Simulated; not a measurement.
`C=N[SiH](N)Cl` + HCl → `N[SiH](Cl)Cl` + `C=N` at 400 K and 1 bar (ligand exchange at the Si–N bond).

Isolated molecules relaxed with PBE0-D4/def2-TZVP; ΔE leaves out vibrations. CCSD(T)/CBS is the MP2 limit (def2-TZVPP, def2-QZVPP) plus CCSD(T) − MP2 in def2-TZVPP, frozen cores. This one scheme is used for every species. Each species was taken in one conformer, which may not be the lowest.

```json
{"species": "`C=N[SiH](N)Cl`", "CCSD(T)/CBS energy (Eh)": "-899.40674", "H − E (kJ/mol)": "211.6", "S (J/(mol·K))": "388.8"}
{"species": "HCl", "CCSD(T)/CBS energy (Eh)": "-460.38127", "H − E (kJ/mol)": "29.6", "S (J/(mol·K))": "195.4"}
{"species": "`N[SiH](Cl)Cl`", "CCSD(T)/CBS energy (Eh)": "-1265.28357", "H − E (kJ/mol)": "128.9", "S (J/(mol·K))": "357.1"}
{"species": "`C=N`", "CCSD(T)/CBS energy (Eh)": "-94.52360", "H − E (kJ/mol)": "119.4", "S (J/(mol·K))": "238.9"}
```

H − E and S are ideal-gas, rigid-rotor, harmonic terms from PBE0-D4/def2-TZVP, for one conformer and one mirror image of each species. 1 Eh = 2625.50 kJ/mol, R = 8.31446 J/(mol·K).

**Question.** By hand: ΔE, ΔH, ΔS and ΔG.

**Answer.** ΔE = (-1265.28357) + (-94.52360) − (-899.40674) − (-460.38127) = -0.01916 Eh = -50.3 kJ/mol. Δ(H − E) = 128.9 + 119.4 − 211.6 − 29.6 = 7.1, so ΔH = -43.2 kJ/mol. ΔS = 357.1 + 238.9 − 388.8 − 195.4 = 11.8 J/(mol·K). ΔG = -43.2 − 400 × (11.8)/1000 = -47.9 kJ/mol.

**Question.** By hand: the equilibrium constant, and the temperature at which ΔG would vanish if ΔH and ΔS stayed fixed.

**Answer.** log₁₀ K = −ΔG/(RT ln 10) = 6.3. ΔH and −TΔS have one sign here, so there is no such temperature.

The number of gas molecules stays the same, so ΔS is small and ΔH decides. A doubt of 5 kJ/mol in ΔE shifts log₁₀ K by 0.7 here. Other conformers and mirror images would add mixing entropy, several J/(mol·K) or more a flexible species. These are equilibria of isolated gas molecules and say nothing of rates. Largest T1 diagnostic: 0.012 (customary marks: 0.02 for closed shells, 0.045 for open ones).

ΔS is within the doubt of such terms, so its sign, and with it that verdict, could turn.

Wall times of runs on species here (2 to 10 atoms): PBE0-D4/def2-TZVPP single point (4 runs), 0.2 to 2.9 s each on 2 to 4 threads; CCSD(T)/def2-QZVPP single point (2 runs), 0.95 to 21 s each on 2 threads; MP2/def2-QZVPP single point (2 runs), 14 to 20 s each on 2 to 4 threads; PBE0-D4/def2-TZVP vibrational analysis (4 runs), 1.5 s to 2.2 min each on 2 to 4 threads. They ran on AMD EPYC 7R13 or Arm Neoverse V2 (where recorded). Some hosts were shared, and the program was a development build.
